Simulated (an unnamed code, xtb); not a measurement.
## Two isomers of C2H8B2

Structure a: `BB(C)C`, a singlet. Structure b: `BCBC`, a singlet. Both are isolated molecules in the gas phase, relaxed with B3LYP/def2-SVP; the shapes shown needn't be the lowest conformers.

a (Å):

```xyz
12

C    -0.0788   -2.2543    1.2247
C    -0.3710    0.4295    1.5366
B    -1.2015   -0.7535   -0.8970
B    -0.5454   -0.8605    0.6335
H    -2.3975   -0.7830   -1.0936
H    -0.5157   -0.6404   -1.8904
H    -0.1637   -2.3089    2.3238
H    -0.5389   -3.1509    0.7809
H     1.0062   -2.3145    0.9997
H    -0.3318    1.3941    1.0071
H    -1.2777    0.4589    2.1757
H     0.4855    0.3604    2.2292
```

b (Å):

```xyz
12

C    -1.3211    0.1187   -0.3109
C     0.5195   -0.3828    1.7052
B    -2.7237    0.6773    0.0626
B    -0.7717   -0.7350    0.8917
H    -2.9021    1.8575    0.2542
H    -3.6617   -0.0725    0.1990
H    -0.6089    0.8795   -0.6627
H    -1.5121   -0.6520   -1.0885
H    -1.3806   -1.7392    1.1957
H     1.2734   -1.1672    1.4929
H     0.9735    0.5947    1.4813
H     0.3367   -0.4615    2.7921
```

Quicker runs give these differences E(b) − E(a): GFN2-xTB −11.3 kcal/mol; HF/STO-3G −7.3 kcal/mol (at GFN2-xTB geometries); r2SCAN-D4/def2-SVP −7.1 kcal/mol (at GFN2-xTB geometries).

Task: Estimate E(b) − E(a) at the level CCSD(T)/def2-SVP + ΔMP2/def2-TZVPP.

Result: Calculated at CCSD(T)/def2-SVP + ΔMP2/def2-TZVPP: E(b) − E(a) = −7.8 kcal/mol, so structure b lies lower.

How the difference moves with the method:

```csv
level,geometry,E(b) − E(a) (kcal/mol),departure from the last row (kcal/mol),"job, with rough time for the two"
GFN2-xTB,GFN2-xTB,−11.3,−3.5,optimisation
HF/STO-3G,GFN2-xTB,−7.3,+0.5,"single point, 0.48 s"
r2SCAN-D4/def2-SVP,GFN2-xTB,−7.1,+0.7,"single point, 4.2 s"
B3LYP/def2-SVP,B3LYP/def2-SVP,−7.6,+0.2,"optimisation, 84 s"
HF/def2-SVP,B3LYP/def2-SVP,−7.9,−0.1,part of the CCSD(T) run
MP2/def2-SVP,B3LYP/def2-SVP,−9.4,−1.6,part of the CCSD(T) run
CCSD(T)/def2-SVP,B3LYP/def2-SVP,−8.2,−0.4,single point
CCSD(T)/def2-SVP + ΔMP2/def2-TZVPP,B3LYP/def2-SVP,−7.8,,"single point, 23 s"
```

As drawn, b has 1 C–B, 1 B–H in place of 1 B–B, 1 C–H.

None of the levels shown reverses the order. The largest departure from CCSD(T)/def2-SVP + ΔMP2/def2-TZVPP is that of GFN2-xTB, 3.5 kcal/mol. The last row adds to CCSD(T) the change of the MP2 difference between the two basis sets, here +0.4 kcal/mol.

With harmonic frequencies from B3LYP/def2-SVP (ideal gas, rigid rotor, one conformer each, 298.15 K, 1 atm): on the last row, ΔE + ΔZPE = −7.9 kcal/mol. A mode under 50 cm⁻¹ makes harmonic enthalpies and free energies unreliable, so none is given.

The correlated steps freeze 4 core orbitals. Run with the unnamed code, xtb 6.7.1; the last row on 2 threads of Intel(R) Xeon(R) Platinum 8259CL CPU @ 2.50GHz (Skylake/Cascade Lake) on a shared host.

Wall times with 12 atoms in the input: unnamed code (12 runs), 0.22 s to 2.8 min each. They ran on 2 threads of Intel Xeon Platinum 8259CL (Skylake/Cascade Lake). The machines were shared with other jobs. The unnamed code was a development build.
